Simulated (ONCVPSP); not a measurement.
**Building the ONCV potential for Dy (Z = 66) (PBE, scalar-relativistic).**

dysprosium, optimised norm-conserving Vanderbilt (ONCV), made with ONCVPSP 4.0.1 (PBE, scalar-relativistic). Core [Kr] 4d10, reference 4f10 5s2 5p6 6s2. Waves: 5s+6s: rc 2.45 bohr, ncon 5, nbas 8, qcut 6.1 1/bohr, 2 projectors; 5p: rc 1.55 bohr, ncon 4, nbas 8, qcut 5.3 1/bohr, 2 projectors, debl 1.2 Ha; d scattering state at 0.28 Ha: rc 1.45 bohr, ncon 4, nbas 8, qcut 7.1 1/bohr, local; 4f: rc 1.45 bohr, ncon 4, nbas 8, qcut 13.9 1/bohr, 2 projectors, debl 3.5 Ha. Local part: the d channel. Core correction: Teter function, fcfact 2.25, rcfact 1.7.

All-electron outer shells of the reference configuration (PBE, scalar-relativistic, ld1.x):

| shell | level (eV) | outermost node (bohr) | outermost maximum (bohr) |
| --- | --- | --- | --- |
| 5s | -48.92 | 0.63 | 1.16 |
| 5p | -25.35 | 0.67 | 1.33 |
| 6s | -3.75 | 1.57 | 3.48 |
| 4f | -3.11 | – | 0.54 |

Q: Does the generator finish with these settings?

A: No. ONCVPSP 4.0.1 stopped with "sratom123: lschfb convergence ERROR n,l,iter= 4 3 4": the all-electron bound-state solver failed for one shell.

Cost: the ONCVPSP run behind this lasted 0.07 s of wall time on one thread (processor not recorded).
